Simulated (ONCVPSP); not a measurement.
**Logarithmic derivatives: Gd (Z = 64), ONCV**

* Element: gadolinium
* Generator: ONCVPSP 4.0.1
* Type: optimised norm-conserving Vanderbilt (ONCV)
* Functional: LDA (Perdew-Zunger)
* Relativity: fully relativistic
* Frozen core: [Kr] 4d10 4f7
* Valence charge: 11
* Reference configuration: 5s2 5p6 5d1 6s2
* Partial waves: 5s+6s: rc 2.00 bohr, ncon 3, nbas 6, qcut 4.7 1/bohr, 2 projectors; 5p: rc 2.50 bohr, ncon 4, nbas 7, qcut 5.2 1/bohr, 2 projectors, debl 1.3 Ha; 5d: rc 2.35 bohr, ncon 3, nbas 6, qcut 4.6 1/bohr, 3 projectors, debl 0.9 Ha
* Local potential: polynomial inside 1.50 bohr (lpopt 5, dvloc0 0 Ha)
* Core correction: Teter function, fcfact 2, rcfact 1.15

Open shells are filled in proportion to 2j + 1.

The phase is arctan(r·R′/R) of the radial function R(r), unwrapped; energies in Ha, scanned from -3 to 5 Ha. A pole is an energy at which the radial function vanishes at the test radius. The pseudo phase is shifted by a multiple of π to meet the all-electron one at the reference energy, and phase errors are pseudo minus all-electron; the curves can meet again beyond the range given. Levels narrower than the energy grid can be missing from the lists of poles.

Task: For each channel, where are the poles, and over which energies does the pseudopotential scatter like the atom?

Result:

```tsv
channel	radius (bohr)	reference energy (Ha)	poles, all-electron	poles, pseudo	unbroken range about the reference energy with phases within 0.05 rad	phase error 1 Ha above the reference energy (rad)
s	2.03	-0.16	-1.42	-1.42, 2.79	below 1.9	-0.008
p3/2	2.55	-0.96	-0.75, 3.08	-0.75, 2.98	below 3.8	-0.000
p1/2	2.55	-1.12	-0.97, 2.81	-0.97, 2.74	below 3.8	-0.000
d5/2	2.38	-0.10	0.76	0.76	the whole range	+0.000
d3/2	2.38	-0.11	0.71	0.71	the whole range	+0.000
```

Note: no bound ghost flagged; GHOST(+) flagged for s at 74.3 eV.

Phases in the p1/2 channel:

```csv
E (Ha),all-electron,pseudo
-2.98,1.349,1.349
-2.54,1.315,1.315
-2.10,1.255,1.255
-1.66,1.092,1.092
-1.22,-0.907,-0.907
-0.78,-1.700,-1.700
-0.34,-1.891,-1.891
0.10,-2.191,-2.191
0.54,-3.171,-3.171
0.98,-4.178,-4.179
1.42,-4.466,-4.468
1.86,-4.586,-4.588
2.30,-4.655,-4.659
2.74,-4.705,-4.713
3.18,-4.750,-4.764
3.62,-4.797,-4.832
4.06,-4.861,-4.980
4.50,-4.976,-6.193
4.94,-5.327,-7.610
```

Run time: the ONCVPSP run behind this needed 8.6 s (wall time) on one thread (processor not recorded).
